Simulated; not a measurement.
The numbers below are computed, except where a source is named.
Task: Species: Lr XXIII. Configuration: [Hg] 5f1. Level of theory: Dirac Kohn-Sham, PBEsol, spin-unpolarised, spherical densities, finite nucleus; open shells fill j = l - 1/2 first; Fermi nuclear charge, rms radius 5.95 fm (estimated from 0.836 A^(1/3) + 0.57 fm) (a radial shooting solver on a logarithmic mesh with Libxc functionals). Some entries of the table are withheld. Estimate them.

orbital  occ.  eigenvalue (hartree)  r(max) (bohr)
1s1/2       2             -5649.874       0.006499
2s1/2       2             -1119.698        0.04047
2p1/2       2                   (1)        0.02772
2p3/2       4                   (2)        0.03821
3s1/2       2             -307.1285            (3)
3p1/2       2             -291.5629         0.1056
3p3/2       4             -232.0628         0.1262
3d3/2       4             -207.5989            (4)
3d5/2       6             -196.4463            (5)
4s1/2       2             -97.28559         0.2548
4p1/2       2             -89.93443         0.2495
4p3/2       4             -73.46672         0.2878
4d3/2       4                   (6)            (7)
4d5/2       6                   (8)            (9)
4f5/2       6             -43.82821         0.2352
4f7/2       8             -43.00745         0.2396
5s1/2       2             -36.95036         0.5110
5p1/2       2             -33.78315         0.5184
5p3/2       4             -29.08182         0.5886
5d3/2       4             -24.30821           (10)
5d5/2       6             -23.54656           (11)
6s1/2       2             -18.31423         0.9522
5f5/2       1             -17.80071         0.6735
5f7/2       0             -17.61978         0.6825
6p1/2       0             -16.96370         0.9857
6p3/2       0             -15.32452          1.096
6d3/2       0             -13.27328          1.180
6d5/2       0             -12.99559          1.210
7s1/2       0             -11.08869          1.593
6f5/2       0             -10.55401          1.368
6f7/2       0             -10.48228          1.381

Result: 
(1) 2p1/2 eigenvalue (hartree): -1086.788
(2) 2p3/2 eigenvalue (hartree): -835.9501
(3) 3s1/2 r(max) (bohr): 0.1152
(4) 3d3/2 r(max) (bohr): 0.09608
(5) 3d5/2 r(max) (bohr): 0.1013
(6) 4d3/2 eigenvalue (hartree): -61.89981
(7) 4d3/2 r(max) (bohr): 0.2739
(8) 4d5/2 eigenvalue (hartree): -59.01999
(9) 4d5/2 r(max) (bohr): 0.2843
(10) 5d3/2 r(max) (bohr): 0.6110
(11) 5d5/2 r(max) (bohr): 0.6306

Timing: the calculation behind this took 0.26 s on one thread (processor not recorded).
